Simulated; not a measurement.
# One arrangement of a pair

The pair of K⁺ (SMILES [K+], atom 1) and C₂H₇N (SMILES CNC, atoms 2–11), both closed shells, in one local arrangement (a lower one may exist), relaxed at PBE0-D4/def2-TZVP:

```xyz
11
angstrom
K -1.1175 0.1288 -3.1051
C -0.1326 1.1726 0.3384
N 0.2326 -0.0560 0.9781
C 0.1755 -1.2082 0.1289
H 0.0118 2.0171 1.0124
H -1.2011 1.1564 0.0834
H 0.4528 1.3908 -0.5829
H 1.1265 0.0188 1.4423
H -0.8678 -1.4189 -0.1433
H 0.5435 -2.0916 0.6508
H 0.7764 -1.1098 -0.8030
```

Basis: def2-TZVPPD, with def2-QZVPPD for the basis limit; cores frozen in the correlated methods. The outer core shell of Li, Na, Mg and K is correlated. The def2 sets are not built for correlating such inner shells, so the correlated values are less sure here. B3LYP uses VWN-RPA correlation. Extrapolation: Hartree–Fock as exp(−7.88 √X), correlation as X^−2.97. Interaction energies count from these two fragments, frozen as in the pair, with the counterpoise correction; negative means bound.

Problem. What is the interaction energy by CCSD(T) at an estimated basis limit (MP2 extrapolated from triple and quadruple zeta, plus CCSD(T) − MP2 in triple zeta)? (An estimate is asked for; the value comes from the calculation.)

Solution. Computed: -21.8 kJ/mol. Hartree–Fock alone gives -15.8 kJ/mol at the basis limit. It counts from the two fragments frozen as in the pair.

The same quantity by other methods in triple zeta, and each one's difference from that estimate:
```tsv
method	E_int (kJ/mol)	difference
PBE-D4	-37.5	-15.6
revPBE-D4	-47.3	-25.5
BLYP-D4	-47.1	-25.3
r2SCAN-D4	-27.0	-5.1
B97M-V	-25.2	-3.3
PBE0-D4	-33.8	-12.0
B3LYP-D4	-41.7	-19.8
HSE06-D4	-33.6	-11.7
wB97X-V	-22.7	-0.9
wB97M-V	-23.2	-1.4
B2PLYP	-20.4	1.4
HF	-15.7	6.1
MP2	-20.9	1.0
CCSD	-19.8	2.0
CCSD(T)	-20.7	1.1
```
Differences are method less estimate.

Energy to bend the free fragments (PBE0-D4 minima) into their shapes in the pair, CCSD(T)/def2-TZVPPD: C₂H₇N 3.4 kJ/mol. This must be added to the interaction energy to get the binding energy from relaxed fragments.

Basis-set superposition shift (counterpoise-corrected less uncorrected): CCSD(T) 3.2; MP2 3.0; HF 0.3; PBE0-D4 0.7; wB97M-V 0.6 kJ/mol.

T1 diagnostic: at most 0.009.

For scale, one of the runs: CCSD(T)/def2-TZVPPD, 266 basis functions, launched by `dft run in.yaml --threads 4 --pin off --events-out ev --progress --plain --max-ram 9574MiB`. Hardware: 4 CPU threads of an Arm Neoverse V1, shared host. Wall time 3 min; peak host memory 6.9 GiB.
